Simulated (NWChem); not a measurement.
```tsv
	SMILES	formula	geometry optimised at
A	C[Se]I	CH3ISe	PBE0/def2-SVP
B	[NH2][Ge]([F])([Cl])[Cl]	GeNH2Cl2F	PBE-D3(BJ)/def2-SVP
C	[Sr]([F])[Cl]	SrClF	PBE0/def2-SVP
D	[F][GaH][Br]	GaHBrF	PBE0/def2-SVP
```

Question: Rank by dipole moment, lowest first, as NWChem gives it at N12/def2-SVP; def2 core potentials past Kr. Flexible species stand in one conformer each, which need not be the lowest.

Answer: A (1.62 D), D (1.88 D), B (3.10 D), C (5.22 D)
